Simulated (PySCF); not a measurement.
## Si4H9Br

Si4H9Br is a small molecule, neutral, singlet. The structure, one conformer, was relaxed in the gas phase by PBE0-D3(BJ)/def2-SVP. No frequency run checks that it is a minimum.

SMILES: [SiH3][Si]([SiH3])([SiH3])Br

Coordinates in Å:
```
Si1    -1.261   -1.773    0.583
Si2    -0.203    0.032   -0.470
Si3    -0.650    2.065    0.605
Si4     2.097   -0.328   -0.735
Br5    -1.083    0.183   -2.547
H6     -1.004   -3.025   -0.191
H7     -0.716   -1.928    1.968
H8     -2.731   -1.519    0.656
H9     -2.126    2.276    0.687
H10    -0.022    3.183   -0.161
H11    -0.077    2.029    1.987
H12     2.702    0.826   -1.468
H13     2.738   -0.449    0.612
H14     2.323   -1.587   -1.506
```

Shieldings: GIAO PBE0/pcSseg-1. Shifts are against computed references at the same level: H TMS (σ 31.27 ppm), Si TMS (σ 352.0 ppm). Core levels by delta-SCF with SCAN, pcX-2 on the ionised atom and pcseg-1 elsewhere, spin-free X2C (2p3/2 is the spin-free 2p value less a third of a first-order spin-orbit splitting); from the vacuum level, for chosen atoms.

Give the NMR and core-level values of the distinct atoms.


| atoms | bonded to | σ (ppm) | δ (ppm) | core level (eV) |
| --- | --- | --- | --- | --- |
| Si1 Si3 Si4 | 1 Si + 3 H | 445.4 | -93.4 | 2p3/2 106.56 |
| Si2 | 1 Br + 3 Si | 372.7 | -20.7 | 2p3/2 106.71 |
| Br5 | 1 Si | 2855.1 | - | - |
| H6 H7 H8 | 1 Si | 27.41 | 3.86 | - |
| H9 H10 H11 | 1 Si | 27.41 | 3.86 | - |
| H12 H13 H14 | 1 Si | 27.41 | 3.86 | - |

Values are those of this one static structure, with the three H of a rotating XH3 group averaged; atoms that internal rotation interchanges would show their mean in an NMR spectrum.

By CAM-B3LYP/def2-SVPD (TDDFT singlets, Tamm-Dancoff triplets, ionisation by delta-SCF), where does absorption start, and what does vertical ionisation take?

The lowest singlet lies at 5.41 eV (f 0.002), the strongest of the first 6 at 6.60 eV (f 0.012), the lowest triplet at 4.93 eV; vertical ionisation takes 9.52 eV.

Shieldings and excitations lack spin-orbit coupling, which matters at and next to atoms heavier than Zn.

The 3 runs behind this took 3.3 min in all, one thread each of Intel Xeon Platinum 8259CL on a shared host, launched as `OMP_NUM_THREADS=1 python cluster_run.py task.json out`.
